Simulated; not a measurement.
Reactions of C₂H₆AlNSi (`[AlH2][NH]C#C[SiH3]`).

Isolated molecules relaxed with PBE0-D4/def2-TZVP; ΔE leaves out vibrations. CCSD(T)/CBS adds triple-zeta CCSD(T) − MP2 to the extrapolated MP2 energy (def2 sets, frozen cores). This one scheme is used for every species, atoms too. Double bonds are as drawn, so ΔE can hold a change between cis and trans. Functionals use def2-TZVPP. No spin–orbit coupling; open shells (•) take unrestricted orbitals. Spin–orbit coupling would lower the free atoms: a little for Al, C, Si. For Ge, Se outer-core shells are correlated without core-valence functions, so the limit isn't a true one: a few kJ/mol of doubt a bond, and 10 to 20 or more in all where bonds break to atoms. Scalar relativity is left out up to krypton. Each species was taken in one conformer, which may not be the lowest.

| reaction | B2PLYP (kJ/mol) | CCSD(T)/CBS(def2) (kJ/mol) |
| --- | --- | --- |
| `[AlH2][NH]C#C[SiH3]` + H₂O → `OC#C[SiH3]` + `[NH2][AlH2]` | 48 | 53 |
| `[AlH2][NH]C#C[SiH3]` → Al• + 2 C• + 6 H• + N• + Si• | 3828 | 3856 |
| `[AlH2][NH]C#C[SiH3]` + `C=CF` → `F/C=[CH]/[AlH2]` + `NC#C[SiH3]` | 86 | 86 |
| `[AlH2][NH]C#C[SiH3]` + `[SiH3]N[SiH3]` → `[AlH2][N]([SiH3])[SiH3]` + `NC#C[SiH3]` | 7 | 2 |
| `[AlH2][NH]C#C[SiH3]` + `BC1CC1` → `B[C]1([AlH2])CC1` + `NC#C[SiH3]` | 115 | 108 |
| `[AlH2][NH]C#C[SiH3]` + H₂S → `[SiH3]C#CS` + `[NH2][AlH2]` | -2 | -4 |
| `[AlH2][NH]C#C[SiH3]` + `N=C[SeH]` → `[AlH2]/[N]=C\[SeH]` + `NC#C[SiH3]` | 6 | 13 |
| `[AlH2][NH]C#C[SiH3]` + `N[SiH2][GeH3]` → `[AlH2][NH][SiH2][GeH3]` + `NC#C[SiH3]` | 1 | 0 |
| `[AlH2][NH]C#C[SiH3]` + H₂ → `[AlH3]` + `NC#C[SiH3]` | 93 | 96 |

Largest T1 diagnostic: 0.018, for Al•.

Wall times of runs on species here (2 to 13 atoms): PBE0-D4/def2-TZVPP single point (19 runs), 0.05 to 4.7 s each; PBE0-D4/def2-TZVP vibrational analysis (18 runs), 0.15 s to 3.2 min each. They ran on 2 to 4 threads of various Arm Neoverse and Intel Xeon processors (where recorded). Some hosts were shared with other jobs. The program was a development build.
